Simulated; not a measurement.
Consider the substitution at a C–S bond: `[SiH3][SiH2]SCS` + `BN` → `BNCS` + `[SiH3][SiH2]S`.

Calculated with an electronic-structure code (gas phase, PBE0-D4/def2-TZVP geometries, no zero-point term in ΔE). CBS: MP2 limit from def2 TZ/QZ plus the TZ coupled-cluster correction, frozen cores. This one scheme is used for every species. DFT in def2-TZVPP. B3LYP here is the variant with VWN-RPA as its local correlation; programs differ in this. HSE06 is defined as in plane-wave codes. One conformer a species, not always the lowest.

```tsv
level	ΔE (kJ/mol)	difference from CCSD(T)/CBS
LDA (SPW92)	17.6	-1.6
PBE-D4	21.7	2.5
B97M-V	17.4	-1.8
PBE0-D4	19.7	0.5
B3LYP-D4	18.8	-0.4
r2SCAN0-D4	17.4	-1.8
HSE06-D4	19.5	0.3
BHLYP-D4	17.6	-1.6
CAM-B3LYP-D4	12.9	-6.3
ωB97X-V	15.1	-4.1
ωB97M-V	18.9	-0.3
BLYP	4.9	-14.3
r2SCAN	16.1	-3.1
BHLYP	4.6	-14.6
CCSD/def2-TZVPP	9.9	-9.3
MP2/CBS(def2)	26.3	7.1
CCSD(T)/CBS	19.2	0
```

Largest T1 diagnostic among the species: 0.013.

In def2-TZVPP, CCSD(T) changes the Hartree–Fock value by +16.3 kJ/mol (the triples alone add +4.0 kJ/mol) and MP2 changes it by +23.5 kJ/mol. Leaving LDA and LC-ωPBE aside and taking each functional with its dispersion term where it has one, the values, not all of them listed here, spread over 12.4 kJ/mol, from B2PLYP to revPBE-D4. LDA lies +4.1 kJ/mol from PBE without D4.

CCSD(T)/CBS has its own doubt, a few kJ/mol and more with outer-core shells, so smaller differences from it don't rank the levels.

Wall times of runs on species here (6 to 13 atoms): HSE06-D4/def2-TZVPP single point, 0.65 s on 2 threads; PBE0-D4/def2-TZVP vibrational analysis (4 runs), 9 s to 3.2 min each on 2 to 4 threads. They ran on various Arm Neoverse and Intel Xeon processors (where recorded). Some hosts were shared, and the program was a development build.
